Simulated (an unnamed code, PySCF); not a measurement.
C₂H₈N₂, charge -1, doublet, at the geometry of the source list (a state made from the parent by changing its charge; the spin is typed, not shown lowest) (a gas-phase anion, which may not be bound at this level). Base run: PySCF with CASSCF(5,7)/6-31G.

The PySCF input:
```python
from pyscf import gto, scf, mcscf
import numpy

mol = gto.Mole()
mol.atom = '''
    N     1.81920000    0.32880000   -0.24680000
    C     0.59640000    0.05550000    0.48970000
    C    -0.53300000   -0.29160000   -0.47890000
    N    -1.74710000   -0.59020000    0.26320000
    H     2.57510000    0.54150000    0.39640000
    H     1.69300000    1.13770000   -0.85020000
    H     0.26930000    0.89670000    1.12620000
    H     0.77840000   -0.80250000    1.14040000
    H    -0.25250000   -1.18330000   -1.04440000
    H    -0.65050000    0.53860000   -1.19900000
    H    -2.49040000   -0.86170000   -0.37030000
    H    -2.05800000    0.23060000    0.77380000
'''
mol.basis = '6-31g'
mol.charge = -1
mol.spin = 1
mol.verbose = 3
mol.build()

mf = scf.ROHF(mol)
mf.kernel()
mc = mcscf.CASSCF(mf, 7, 5)
mc.fix_spin_(ss=0.75)
mc.kernel()
occ = numpy.linalg.eigvalsh(mc.fcisolver.make_rdm1(mc.ci, mc.ncas, mc.nelecas))[::-1]
ss = mc.fcisolver.spin_square(mc.ci, mc.ncas, mc.nelecas)[0]
print('natural occupations', occ.round(4), ' <S^2>', round(ss, 4))
```

Programs used: unnamed code, PySCF; a row that names a program was run with it.

The base run was repeated with changes; each row names its change, and settings that it needs were set with it.

```csv
change,ΔE vs base (mEh),natural occupations,<S^2> of the state,outcome
base,0.000,1.98 1.98 1.00 0.02 0.02 0.00 0.00,0.75,converged
"active space = 5 electrons, 6 orbitals",-3.321,1.99 1.98 1.00 0.02 0.01 0.00,0.75,converged
correction = SC-NEVPT2,-387.6,1.98 1.98 1.00 0.02 0.02 0.00 0.00,0.75,converged
"active space = 7 electrons, 7 orbitals",-,-,-,not converged
"code = unnamed; correction = SC-NEVPT2, all electrons",(withheld),-,-,converged
state_average = 2 states,(withheld),-,-,converged
"active space = 3 electrons, 3 orbitals",24.477,1.98 1.00 0.01,0.75,converged
orbitals = fixed (CASCI); correction = SC-NEVPT2,-385.6,2.00 2.00 1.00 0.00 0.00 0.00 0.00,0.75,converged
code = unnamed,-12.612,-,-,converged
conv_tol = 1e-5,7.071,1.98 1.98 1.00 0.02 0.02 0.00 0.00,0.75,converged
"active space = 9 electrons, 7 orbitals",-,-,-,not converged
```

Problem. What belongs in the gaps?

Solution. 
- code = unnamed; correction = SC-NEVPT2, all electrons, ΔE vs base (mEh): -388.9
- state_average = 2 states, ΔE vs base (mEh): 10.580

Active orbitals are taken around the Fermi level unless the row says otherwise; CASSCF can end in different local minima, and two programs can end on different orbitals. State-averaged rows give the lowest state.

Open shells are given as the SCF converged; they aren't shown to be the lowest states, and a large step between rows can be another state.

The unnamed code warned in this series: other orbitals give a lower active-space energy.

A gas-phase anion may not be bound at this level; its values then depend on the basis.
